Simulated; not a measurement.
Valence configurations of Np (all share [Rn]). Calculated with a radial shooting solver on a logarithmic mesh with Libxc functionals: Dirac Kohn-Sham, BLYP, spin-unpolarised, spherical densities, point nucleus; open shells fill j = l - 1/2 first. Order these by energy: 5f5 6d1 7s1; 5f3 6d2 7s2; 5f3 6d1 7s2 7p1; 5f4 6d1 7s1 7p1; 5f4 6d1 7s1.5 7p0.5; 5f4 6d2 7s1; 5f4 6d1 7s2; 5f4 7s2 7p1; 5f2 6d3 7s2; 5f5 7s2.

Answer. From the lowest, in eV above it: 5f5 7s2 0.000; 5f4 6d1 7s2 0.697; 5f4 7s2 7p1 1.952; 5f4 6d1 7s1.5 7p0.5 2.051; 5f5 6d1 7s1 2.227; 5f4 6d2 7s1 2.595; 5f4 6d1 7s1 7p1 3.445; 5f3 6d2 7s2 3.593; 5f3 6d1 7s2 7p1 5.563; 5f2 6d3 7s2 8.975. NIST lists [Rn] 5f4 6d1 7s2 as the ground configuration; this level of theory puts 5f5 7s2 lower, by 0.697 eV. The energies are those of spherical spin-averaged densities, not of single terms.

Run times: 10 timed runs behind this needed 0.18 to 0.44 s of wall time each (median 0.21 s), on one thread (processor not recorded).
